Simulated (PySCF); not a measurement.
BiF₂, charge +1, singlet, at a GFN2-xTB geometry (such geometries of metal compounds can be far from the true shape) (core potentials on Bi).

Here is a job for PySCF.
```python
from pyscf import gto, scf, dft, tdscf

mol = gto.M(
    atom='''
Bi    0.18932082    0.11796992    0.11312715
F    -1.01058141    0.49679549   -1.37668302
F    -0.73537727   -1.58474032    0.33339926
''',
    basis='def2-svp',
    ecp={'Bi': 'def2-svp'},
    charge=1,
    verbose=4,
)

mf = dft.RKS(mol)
mf.xc = 'wb97x'
mf.kernel()
td = mf.TDA()
td.nstates = 15
td.kernel()
td.analyze(verbose=3)
```

Question: What does this run give for the Mulliken (on the basis functions themselves) charges in atom order, nuclear repulsion energy, six lowest of the 15 singlet excitation energies (without spin–orbit coupling), HOMO energy, lowest singlet excitation energy found?

Answer: 
```yaml
Mulliken (on the basis functions themselves) charges in atom order: Bi1 1.71, F2 -0.35, F3 -0.35
nuclear_repulsion_energy: 128.1726 Eh
six lowest singlet excitation energies: 4.95, 4.97, 5.91, 6.24, 6.46, 6.68 eV
HOMO energy: -19.27 eV
lowest singlet excitation energy found: 4.95 eV
```
